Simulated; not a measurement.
## One reagent, a row of partners

Four-centre ligand exchange: H₂O meets different compounds of Si. Each row is one chosen step, not always the lowest open to these reactants.

Gas-phase electronic energies, without zero-point energy, by CCSD(T) at an estimated basis limit (MP2 extrapolated from triple and quadruple zeta, plus CCSD(T) − MP2 in triple zeta); the program, def2-TZVPP and QZVPP, frozen cores, open shells unrestricted and without spin–orbit coupling, on PBE0-D4/def2-TZVP structures. Extrapolation: Hartree–Fock as exp(−7.88 √X), correlation as X^−2.97. All energies, in kJ/mol, count from the separated reactants, without counterpoise correction; the start and end structures are the complexes reached by relaxing down from the saddle, and deeper ones may exist. Brackets give SMILES, or, where every atom is bracketed, only which atoms are joined. Steps whose reference was doubtful or whose search ended elsewhere are left out.

| reactants | products | broken | formed | start structure | saddle | end structure |
| --- | --- | --- | --- | --- | --- | --- |
| C₃H₁₅NSi₃ (C[Si](C)(C)N([SiH3])[SiH3]) + H₂O | C₂H₁₃NOSi₃ (C[Si](C)(O)N([SiH3])[SiH3]) + CH₄ | C–Si, H–O | C–H, O–Si | -9.5 | 198.2 | -117.9 |
| SiN₂H₆ ([NH2][SiH2][NH2]) + H₂O | SiNH₅O ([NH2][SiH2][OH]) + NH₃ | H–O, N–Si | H–N, O–Si | -18.2 | 93.3 | -65.4 |
| SiHCl₃ ([Cl][SiH]([Cl])[Cl]) + H₂O | SiH₂Cl₂O ([OH][SiH]([Cl])[Cl]) + HCl | Cl–Si, H–O | Cl–H, O–Si | -7.3 | 81.3 | -27.2 |
| Si₃N₂H₈F ([F][Si]([NH][SiH3])[NH][SiH3]) + H₂O | Si₂NH₅OF ([OH][Si]([F])[NH][SiH3]) + SiNH₅ ([NH2][SiH3]), still joined by a dative N–Si bond | H–O, N–Si | H–N, O–Si | -26.8 | ? | -25.8 |
| SiH₃Cl ([SiH3][Cl]) + H₂O | SiH₄O ([OH][SiH3]) + HCl | Cl–Si, H–O | Cl–H, O–Si | -11.8 | 84.6 | -9.7 |
| Si₂H₃OF₃ ([F][Si]([F])([F])[O][SiH3]) + H₂O | SiHOF₃ ([OH][Si]([F])([F])[F]) + SiH₄O ([OH][SiH3]) | H–O, O–Si | H–O, O–Si | -24.0 | 102.0 | 8.8 |

**Question.** What is the height of the saddle for Si₃N₂H₈F ([F][Si]([NH][SiH3])[NH][SiH3]) + H₂O? (An estimate is asked for; the value comes from the calculation.)

**Answer.** Computed: 80.6 kJ/mol relative to the separated reactants, the lowest of the series; above its start structure the barrier is 80.6 − (-26.8) ≈ 107.4 kJ/mol.

T1 diagnostic: at most 0.014. ⟨S²⟩ of the unrestricted Hartree–Fock references: 0.75 to 0.76 (a pure state has 0.75).

For scale, one of the runs: CCSD(T)/def2-TZVPP, 519 basis functions, launched by `dft run in.yaml --threads 4 --pin off --events-out ev --progress --plain --max-ram 66560MiB --backend cuda --devices 0, --max-vram 37GiB`. Hardware: 4 CPU threads of an AMD EPYC 7R13 and a share of one NVIDIA H100, shared host. Wall time 57 s; peak host memory 2.7 GiB.
